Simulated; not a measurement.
No LXXVIII, 25 electrons, occupied as [Ar] 3d7 (the NIST ground configuration).

Method: scalar-relativistic Kohn-Sham, LB94 model potential, spin-polarised, spherical densities, finite nucleus; open shells are filled with parallel spins first (spin-orbit coupling, left out, can overturn this in heavy ions); Fermi nuclear charge, rms radius 5.9 fm (estimated from 0.836 A^(1/3) + 0.57 fm); computed with a radial shooting solver on a logarithmic mesh with Libxc functionals.

Energy parts (Ry):
part                    energy
kinetic             76984.0863
electron-nucleus  -143449.7483
Hartree              7052.3643
(The LB94 potential has no energy functional, so no total or exchange-correlation energy is given.)

Orbitals (lengths in bohr, moments of r in powers of bohr; r(90%) holds 90 % of the orbital's charge):
orbital  occ.  eigenvalue (Ry)  r(90%)      <r>
1s down     1        -11500.77  0.0218  0.01159
1s up       1        -11500.73  0.0218  0.01159
2s up       1        -2593.295  0.0761  0.04846
2s down     1        -2593.227  0.0761  0.04845
2p up       3        -2154.239  0.0764  0.04661
2p down     3        -2154.161  0.0764  0.04659
3s up       1        -967.5696   0.180   0.1226
3s down     1        -965.8539   0.180   0.1227
3p up       3        -845.6279   0.190   0.1278
3p down     3        -843.9961   0.191   0.1278
3d up       5        -763.9702   0.177   0.1157
3d down     2        -762.3182   0.177   0.1157
4s up       0        -495.7446   0.335   0.2371
4s down     0        -495.0579   0.336   0.2373
4p up       0        -448.5018   0.356   0.2495
4p down     0        -447.8699   0.356   0.2497

The highest occupied level is 3d down at -10371.9 eV. Summed over all electrons, <r^2> = 0.2786 bohr^2, which gives a Langevin (diamagnetic) susceptibility term of -0.221 x 10^-6 cm^3/mol.

Cost: the calculation behind this took 0.2 s of wall time on one thread (processor not recorded).
